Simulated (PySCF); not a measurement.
Structure with atom numbers: `[F:1][C@H:2]1[CH:3]=[C:4]1[C:5]([F:6])([F:7])[F:8]` (H(Xn): hydrogen on atom n).

Geometry: PBE0-D3(BJ)/def2-SVP; GIAO shifts from PySCF 2.14, gas phase, non-relativistic, averaged over equivalent atoms.

At BP86/pcSseg-1 (146 basis functions, 25 s wall time on 1 thread of an Arm Neoverse N1, shared host):
| atoms | δ (ppm) |
| --- | --- |
| F6/F7/F8 | -91.8 |
| F1 | -185.3 |
| C4 | 133.2 |
| C5 | 131.0 |
| C3 | 128.6 |
| C2 | 70.0 |
| H(C3) | 7.72 |
| H(C2) | 5.10 |

References, each an isolated molecule treated in the same way: ¹⁹F (144.75 ppm) vs CFCl3; TMS for ¹³C (179.74 ppm), ¹H (31.27 ppm).

Q: Estimate the result of repeating the calculation with PBE0/IGLO-III.

A: 
```
   atoms  δ at PBE0/IGLO-III  change
F6/F7/F8               -74.1   +17.7
      F1              -168.7   +16.6
      C4               138.0    +4.8
      C5               128.6    -2.4
      C3               132.5    +3.9
      C2                67.2    -2.8
   H(C3)                7.88   +0.16
   H(C2)                5.13   +0.03
```

Scale: ¹⁹F (174.63 ppm) vs CFCl3; ¹³C (183.78 ppm) and ¹H (31.37 ppm) against TMS (reference shieldings calculated alike).

The largest change is at F6/F7/F8 (fluorine of a CF3 group). Cost: 300 basis functions, 40 s wall time on 1 thread of an Arm Neoverse V2, shared host. The order of the carbon signals changes between the two levels.

Unscaled 19F shifts against computed CFCl3 carry errors that often reach 10 to 50 ppm.
